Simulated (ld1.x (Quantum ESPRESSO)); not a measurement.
## PBE RRKJ dataset for Cm (Z = 96), fully relativistic all-electron reference.

The input file (ld1.x (Quantum ESPRESSO) 7.5):

```
&input
   title='Cm', zed=96., rel=2, dft='PBE', iswitch=3,
   config='[Rn] 5f7 6d1 7s2 7p0', rel_dist='average',
   nld=7, rlderiv=2.55, eminld=-11.0, emaxld=5.0, deld=0.04
 /
 &inputp
   pseudotype=2, tm=.false., lloc=2,
   nlcc=.true.,
   file_pseudopw='Cm.UPF', file_wfcaegen='ae.wfc', file_wfcncgen='nc.wfc', file_beta='beta', file_chi='chi'
 /
4
6S  1  0   2.00   0.00  1.70  1.70  0.0
6P  2  1   6.00   0.00  2.35  2.35  0.0
5F  4  3   7.00   0.00  0.30  0.30  0.0
5D  3  2  10.00   0.00  0.80  0.80  0.0
 &test
   configts(1)='5d10 5f7 6s2 6p6 6d1 7s2 7p0'
 /
```

Command:

```bash
ld1.x < Cm.in > Cm.out
```

Resulting log (shortened: banner, matrices, multipoles, cross overlaps and the repeated all-electron block are left out):

```
[... start of the log left out ...]

     --------------------- Generating NC pseudopotential ---------------------

      Generating local pot.: lloc=2, j= 1.50, matching radius rcloc =   0.8000

      Generating local pot.: lloc=2, j= 2.50, matching radius rcloc =   0.8000

      Computing core charge for nlcc:

       r > 0.58 : true rho core
       r < 0.58 : rho core = a sin(br)/r    a=  83.49  b=   4.27

      Integrated core pseudo-charge :  21.35

     Fully relativistic calculation: |psi|^2

     Wfc 6S LC norm =  0.99964756 SC norm =  0.00035228 missing  0.00000016

     Wfc 6P LC norm =  0.99971845 SC norm =  0.00028136 missing  0.00000019

     Wfc 6P LC norm =  0.99979523 SC norm =  0.00020316 missing  0.00000161

     Wfc 5F LC norm =  0.99957970 SC norm =  0.00042030 missing  0.00000000

     Wfc 5F LC norm =  0.99960101 SC norm =  0.00039795 missing  0.00000103

      Wfc   6S  rcut= 1.709  Estimated cut-off energy=       44.99 Ry
     l=   0 Node at 0.47742500
      This function has    1 nodes for 0 < r <    1.709

 %%%%%%%%%%%%%%%%%%%%%%%%%%%%%%%%%%%%%%%%%%%%%%%%%%%%%%%%%%%%%%%%%%%%%%%%%%%%%%
     Error in routine compute_phi (1):
     phi has nodes before r_c
 %%%%%%%%%%%%%%%%%%%%%%%%%%%%%%%%%%%%%%%%%%%%%%%%%%%%%%%%%%%%%%%%%%%%%%%%%%%%%%

     stopping ...
```

The run stopped because the RRKJ expansion in Bessel functions gave a pseudo-wave with a node inside its radius.

The run took about 0.29 s on one core of a shared server CPU.
